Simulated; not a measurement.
Results of a calculation; reference values are marked as such.
Pa IV, configuration [Xe] 4f14 5d10 5f2 6p6 7p2 (not the ground configuration).

Level of theory: non-relativistic Kohn-Sham, r2SCAN, spin-polarised, spherical densities, point nucleus; open shells are filled with parallel spins first (spin-orbit coupling, left out, can overturn this in heavy ions); meta-GGA in the generalised Kohn-Sham scheme; relativity is left out, which matters for an element this heavy (a radial shooting solver on a logarithmic mesh with Libxc functionals).

Energy parts (hartree):
| part | energy |
|---|---|
| total | -25007.2350 |
| kinetic | 25002.2211 |
| electron-nucleus | -59211.7895 |
| Hartree | 9629.0818 |
| exchange-correlation | -426.7484 |

Orbitals (lengths in bohr, moments of r in powers of bohr; r(max) is where P^2 peaks; r(90%) holds 90 % of the orbital's charge):
1s up: occ. 1; eigenvalue (hartree) -3613.454; r(max) 0.01104; r(90%) 0.0295; <1/r> 90.43
1s down: occ. 1; eigenvalue (hartree) -3613.453; r(max) 0.01104; r(90%) 0.0295; <1/r> 90.43
2s up: occ. 1; eigenvalue (hartree) -627.2653; r(max) 0.05970; r(90%) 0.107; <1/r> 21.44
2s down: occ. 1; eigenvalue (hartree) -627.2652; r(max) 0.05970; r(90%) 0.107; <1/r> 21.44
2p up: occ. 3; eigenvalue (hartree) -606.3999; r(max) 0.04624; r(90%) 0.0946; <1/r> 21.48
2p down: occ. 3; eigenvalue (hartree) -606.3993; r(max) 0.04624; r(90%) 0.0946; <1/r> 21.48
3s up: occ. 1; eigenvalue (hartree) -158.6929; r(max) 0.1614; r(90%) 0.252; <1/r> 8.442
3s down: occ. 1; eigenvalue (hartree) -158.6782; r(max) 0.1614; r(90%) 0.252; <1/r> 8.443
3p up: occ. 3; eigenvalue (hartree) -148.5441; r(max) 0.1513; r(90%) 0.245; <1/r> 8.397
3p down: occ. 3; eigenvalue (hartree) -148.5305; r(max) 0.1513; r(90%) 0.244; <1/r> 8.398
3d up: occ. 5; eigenvalue (hartree) -129.6140; r(max) 0.1182; r(90%) 0.220; <1/r> 8.339
3d down: occ. 5; eigenvalue (hartree) -129.6045; r(max) 0.1182; r(90%) 0.220; <1/r> 8.339
4s up: occ. 1; eigenvalue (hartree) -40.90915; r(max) 0.3525; r(90%) 0.527; <1/r> 3.816
4s down: occ. 1; eigenvalue (hartree) -40.90624; r(max) 0.3525; r(90%) 0.527; <1/r> 3.816
4p up: occ. 3; eigenvalue (hartree) -36.21954; r(max) 0.3494; r(90%) 0.533; <1/r> 3.734
4p down: occ. 3; eigenvalue (hartree) -36.21583; r(max) 0.3495; r(90%) 0.533; <1/r> 3.734
4d up: occ. 5; eigenvalue (hartree) -27.50476; r(max) 0.3375; r(90%) 0.542; <1/r> 3.576
4d down: occ. 5; eigenvalue (hartree) -27.49909; r(max) 0.3375; r(90%) 0.542; <1/r> 3.575
4f up: occ. 7; eigenvalue (hartree) -15.50686; r(max) 0.2883; r(90%) 0.550; <1/r> 3.330
4f down: occ. 7; eigenvalue (hartree) -15.49601; r(max) 0.2884; r(90%) 0.550; <1/r> 3.330
5s up: occ. 1; eigenvalue (hartree) -9.94689; r(max) 0.7309; r(90%) 1.09; <1/r> 1.747
5s down: occ. 1; eigenvalue (hartree) -9.89514; r(max) 0.7300; r(90%) 1.08; <1/r> 1.751
5p up: occ. 3; eigenvalue (hartree) -8.14905; r(max) 0.7545; r(90%) 1.14; <1/r> 1.658
5p down: occ. 3; eigenvalue (hartree) -8.09251; r(max) 0.7534; r(90%) 1.14; <1/r> 1.663
5d up: occ. 5; eigenvalue (hartree) -5.02185; r(max) 0.8142; r(90%) 1.30; <1/r> 1.460
5d down: occ. 5; eigenvalue (hartree) -4.95507; r(max) 0.8127; r(90%) 1.30; <1/r> 1.465
5f up: occ. 2; eigenvalue (hartree) -1.54221; r(max) 1.018; r(90%) 1.96; <1/r> 1.024
5f down: occ. 0; eigenvalue (hartree) -1.46494; r(max) 1.013; r(90%) 1.97; <1/r> 1.023
6p up: occ. 3; eigenvalue (hartree) -1.93260; r(max) 1.670; r(90%) 2.56; <1/r> 0.7098
6p down: occ. 3; eigenvalue (hartree) -1.89618; r(max) 1.687; r(90%) 2.58; <1/r> 0.6981
7p up: occ. 2; eigenvalue (hartree) -0.72652; r(max) 3.695; r(90%) 5.33; <1/r> 0.3252

The highest occupied level is 7p up at -19.769 eV. The configuration is held as typed, so some empty levels lie below it. The spin density at the nucleus is -2.434 e/bohr^3 (1s -0.097, 2s -0.057, 3s -0.437, 4s 0.501, 5s -2.344). Summed over all electrons, <r^2> = 78.85 bohr^2, which gives a Langevin (diamagnetic) susceptibility term of -62.5 x 10^-6 cm^3/mol.

Time and hardware: the calculation behind this took 0.24 s of wall time on one thread (processor not recorded).
